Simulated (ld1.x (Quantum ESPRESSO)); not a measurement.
## Configuration tests for Mg (Z = 12) (PAW)

```
Element                 : Mg (Z = 12)
Generator               : ld1.x (Quantum ESPRESSO) 7.5
Type                    : PAW
Functional              : PBE
Relativity              : scalar-relativistic
Frozen core             : [He] 2s2
Valence charge          : 8
Reference configuration : 2p6 3s1.5 3p0 (charge +0.5)
Partial waves           : 3s (bound): rcut 2.60, rcutus 2.75 bohr; 3s channel at 5.89 Ry: rcut 2.60, rcutus 2.75 bohr; 2p (bound): rcut 1.00, rcutus 1.10 bohr; 3p (bound, empty): rcut 1.00, rcutus 1.10 bohr
Local potential         : all-electron potential smoothed inside 1.35 bohr (lloc = -2)
Core correction         : Bessel-smoothed model core inside 0.65 bohr
Augmentation charge     : GAUSS, radius 0.70 bohr
```

Energies are relative to the spin-unpolarised reference configuration 2p6 3s1.5 3p0; without spin polarisation the order of configurations can differ from experiment. Not all tests gave a result: test run stopped at test 4 of 7 (negative rho).

| valence configuration | charge | ΔE all-electron (eV) | error AE − PS (meV) |
| --- | --- | --- | --- |
| 2p6 3s2 3p0 | 0 | -3.144 | +1.8 |
| 2p6 3s1 3p0 | +1 | 4.816 | +2.6 |
| 2p6 3s0 3p0 | +2 | 19.842 | +36 |

Cost: the run behind this took 1.4 s on one thread (processor not recorded).
